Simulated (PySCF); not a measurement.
A mixed set of molecules.

All values: PBE0/def2-SVPD (PySCF) at PBE0-D3(BJ)/def2-SVP geometries, gas phase, one conformer each. Core orbitals are frozen in the response; Δα² is half the sum of the squared differences of the principal polarisabilities. Atoms past krypton carry effective core potentials.

(1) Rank by HOMO energy, highest first.
A. `[SiH3]N[SiH2]C(Cl)(Cl)Cl`
B. `CCPC1CC1`
C. `C1=Cc2ccccc2CC1`
D. `F[SiH2]O[SiH2][SiH3]`
E. `C[N]=[W]([Cl])([Cl])=[N]C`
F. `O=CN1C=CC=C1`

(2) Rank by dipole moment, highest first.
A. `[CH:1]1=[CH:2][c:3]2[cH:4][cH:5][cH:6][cH:7][c:8]2[CH2:9][CH2:10]1` with C1–C2–C3–C4 -164°, C7–C8–C9–C10 148°, C8–C9–C10–C1 47°, C2–C1–C10–C9 -30° (1,2-dihydronaphthalene)
B. W(NMe)2Cl2, `C[N]=[W]([Cl])([Cl])=[N]C`
C. `[F:1][SiH2:2][O:3][SiH2:4][SiH3:5]` with F1–Si2–O3–Si4 -27°, Si2–O3–Si4–Si5 16°
D. `[O:1]=[CH:2][n:3]1[cH:4][cH:5][cH:6][cH:7]1` with O1–C2–N3–C4 180°
E. `[SiH3:1][NH:2][SiH2:3][C:4]([Cl:5])([Cl:6])[Cl:7]` with Si1–N2–Si3–C4 80°
F. `[CH3:1][CH2:2][PH:3][CH:4]1[CH2:5][CH2:6]1` with C1–C2–P3–C4 168°, C2–P3–C4–C5 -64°

(3) Rank by HOMO–LUMO gap, lowest first.
A. `CCPC1CC1`
B. `F[SiH2]O[SiH2][SiH3]`
C. `O=Cn1cccc1`
D. `C1=Cc2ccccc2CC1`
E. `[SiH3]N[SiH2]C(Cl)(Cl)Cl`

Results:

(1) C (-6.23 eV), B (-6.56 eV), F (-6.88 eV), E (-7.48 eV), A (-7.88 eV), D (-8.12 eV).

(2) B (3.97 D), D (2.50 D), E (1.82 D), F (1.42 D), C (0.93 D), A (0.68 D).

(3) D (5.33 eV), C (5.54 eV), E (6.90 eV), A (7.13 eV), B (7.69 eV).

All values together:

```csv
SMILES,formula,μ (D),HOMO (eV),LUMO (eV),α (Å³),Δα (Å³),electrons,α per electron (Å³),ΔSCF removal energy (eV)
CCPC1CC1,C5H11P,1.42,-6.56,0.56,12.80,4.35,56,0.229,8.51
C1=Cc2ccccc2CC1,C10H10,0.68,-6.23,-0.90,17.14,11.23,70,0.245,7.87
O=Cn1cccc1,C5H5NO,2.50,-6.88,-1.34,10.14,6.64,50,0.203,8.88
C[N]=[W]([Cl])([Cl])=[N]C,C2H6Cl2N2W,3.97,-7.48,-2.03,17.23,1.75,140,0.123,–
[SiH3]N[SiH2]C(Cl)(Cl)Cl,CH6Cl3NSi2,1.82,-7.88,-0.98,16.97,3.54,98,0.173,9.53
F[SiH2]O[SiH2][SiH3],FH7OSi3,0.93,-8.12,-0.44,12.65,2.32,66,0.192,–
```

Conformers: `[CH3:1][CH2:2][PH:3][CH:4]1[CH2:5][CH2:6]1` with C1–C2–P3–C4 168°, C2–P3–C4–C5 -64°; `[CH:1]1=[CH:2][c:3]2[cH:4][cH:5][cH:6][cH:7][c:8]2[CH2:9][CH2:10]1` with C1–C2–C3–C4 -164°, C7–C8–C9–C10 148°, C8–C9–C10–C1 47°, C2–C1–C10–C9 -30°; `[O:1]=[CH:2][n:3]1[cH:4][cH:5][cH:6][cH:7]1` with O1–C2–N3–C4 180°; `C[N]=[W]([Cl])([Cl])=[N]C` (singlet state); `[SiH3:1][NH:2][SiH2:3][C:4]([Cl:5])([Cl:6])[Cl:7]` with Si1–N2–Si3–C4 80°; `[F:1][SiH2:2][O:3][SiH2:4][SiH3:5]` with F1–Si2–O3–Si4 -27°, Si2–O3–Si4–Si5 16°.

A dash marks a removal energy that wasn't run or isn't settled.

Q: How closely does the mean polarisability follow the number of electrons in this set?

A: The correlation coefficient is 0.74; α per electron runs from 0.123 to 0.245 Å³.

Cost: 6 timed runs behind this (TDDFT PBE0/def2-SVPD; inputs of 12 to 20 atoms) took 49 s to 11 min of wall time each (median 1.7 min), on one thread of various Arm Neoverse and Intel Xeon processors (where recorded). Some hosts were shared with other jobs, which can slow a run.
